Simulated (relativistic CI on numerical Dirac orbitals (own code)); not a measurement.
**Th3+: 4f photoemission**

Computed with this model: Dirac-Coulomb-Breit CI, separate exchange-only KLI orbitals for each configuration, model QED, valence Slater integrals scaled by 0.8, multiplet model of photoemission in the sudden approximation; configurations [Rn] 5f → [Xe] 4f13 5d10 5f 6s2 6p6; 300 K; Lorentzian 0.7 eV and Gaussian 0.6 eV FWHM. Energies are those of the free ion, without screening or charge transfer. The energies are binding energies and can lie tens of eV above those of solids. S is read from ⟨S²⟩ = S(S + 1).

free ion: ground-state S = 0.50, centroid 366.52 eV. Peaks (eV, height): 362.6 (100), 371.9 (73).

Strongest unbroadened transitions for free ion:

```tsv
Energy (eV)	Relative strength
361.53	20.8
362.15	100.0
362.16	35.8
362.51	2.6
362.56	50.2
362.84	68.6
362.86	85.9
363.21	4.5
363.36	3.3
365.99	2.0
371.04	19.5
371.34	84.4
371.68	4.0
371.93	53.6
371.99	35.2
372.16	70.3
372.18	3.8
380.23	5.8
```
